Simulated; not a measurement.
Results of a calculation; reference values are marked as such.
Species: F3.25+. Configuration: [He] 2s2 2p(up 1.75, down 0) (fractional occupations, a model configuration).

Level of theory: scalar-relativistic Kohn-Sham, PBEsol, spin-polarised, spherical densities, point nucleus (a radial shooting solver on a logarithmic mesh with Libxc functionals).

Energy parts (eV):
part                     energy
total                 -2571.523
kinetic                2571.612
electron-nucleus      -5732.480
Hartree                 806.919
exchange-correlation   -217.574

Orbitals (lengths in bohr, moments of r in powers of bohr; <r^-3> diverges for s and p1/2):
orbital  occ.  eigenvalue (eV)  <r^-3>     <r>  <1/r>     <r^4>
1s up       1        -748.1091       -  0.1765  8.616  0.004611
1s down     1        -745.9365       -  0.1760  8.635  0.004540
2s up       1         -99.1403       -  0.8621  1.693     1.355
2s down     1         -93.9565       -  0.8774  1.658     1.472
2p up    1.75         -81.1967   12.59  0.8053  1.603     1.303
2p down     0         -75.5828   12.08  0.8277  1.569     1.487

The highest occupied level is 2p up at -81.197 eV. The density falls to 0.001 e/bohr^3 at r = 2.20 bohr. Summed over all electrons, <r^2> = 3.271 bohr^2, which gives a Langevin (diamagnetic) susceptibility term of -2.59 x 10^-6 cm^3/mol.

Cost: the run behind this took 0.05 s (wall time) on one thread (processor not recorded).
